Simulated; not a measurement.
`CC#[N+][B-](F)(F)F` at its PBE0-D4/def2-TZVP geometry, where that method's forces vanish. The species carries charge 0 and has multiplicity 1.

```xyz
10

C     1.1844   -1.0822    1.3799
C     0.3775   -0.3440    0.4400
N    -0.2604    0.2395   -0.3032
B    -1.2484    1.1405   -1.4545
F    -2.3108    1.4955   -0.6982
F    -1.4896    0.2123   -2.4068
F    -0.4196    2.1465   -1.8118
H     0.6766   -1.1231    2.3446
H     1.3405   -2.0966    1.0102
H     2.1497   -0.5885    1.5000
```

Task: What forces (eV/Å) does PBE-D4/def2-TZVPP give on these atoms? (An estimate is asked.)

Result: Computed: 
```
C1  -0.083  0.076 -0.096
C2   0.844 -0.772  0.983
N3  -0.850  0.777 -0.990
B4   0.135 -0.122  0.157
F5  -0.534  0.176  0.389
F6  -0.118 -0.475 -0.478
F7   0.425  0.506 -0.176
H8  -0.083 -0.025  0.216
H9   0.050 -0.222 -0.052
H10  0.213  0.082  0.046
```

Wall-clock times of runs on this molecule (10 atoms): PBE-D4/def2-TZVPP single point, 2.4 s; PBE0-D4/def2-TZVP vibrational analysis, 2.9 min. They ran on 4 threads of Arm Neoverse V2. The hosts were shared, so the times are rough. The program was a development build.
